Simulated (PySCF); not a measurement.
Mean harmonic wavenumber (cm⁻¹) of eight silicon and germanium compounds: PBE-D3(BJ) beside B3LYP-D3(BJ), computed with PySCF for isolated molecules in the bases named; differences from unrounded values. The eight are the first of their class met in an unordered collection, after screening for sound electronic states; none was chosen by its value. Each level has its own optimised geometry.

```
molecule                                              basis  B3LYP-D3(BJ)  PBE-D3(BJ)  difference
-------------------------------------------------  --------  ------------  ----------  ----------
Si(OH)2(SH)2 (H4O2S2Si), SMILES O[Si](S)(O)S       def2-SVP          1006         980         -26
C2H8O2Si, SMILES C([Si@H](C)O)O                    def2-SVP          1351        1315         -35
C₄H₇ClSi, SMILES C1(Cl)=C[C@H](C1)[SiH3]           def2-SVP          1227        1192         -35
CH5ClO2Si, SMILES Cl[Si](O)(C)O                    def2-SVP          1222        1191         -31
Si(F)(H)2(OAc) (C₂H₅FO₂Si), SMILES CC(=O)O[SiH2]F  def2-SVP          1175        1140         -34
CH4Cl2GeO, SMILES [CH3][Ge]([OH])([Cl])[Cl]        def2-SVP          1106        1078         -28
C2H5ClOSi, SMILES C=CO[SiH2]Cl                     def2-SVP          1208        1172         -37
C2H7NSi2, SMILES C[Si@@H]1N=C[SiH2]1               def2-SVP          1207        1170         -37
```

PBE-D3(BJ) lies below B3LYP-D3(BJ) in 8 and above it in 0 of the eight; the mean signed difference is -33 and the largest -37 cm⁻¹.
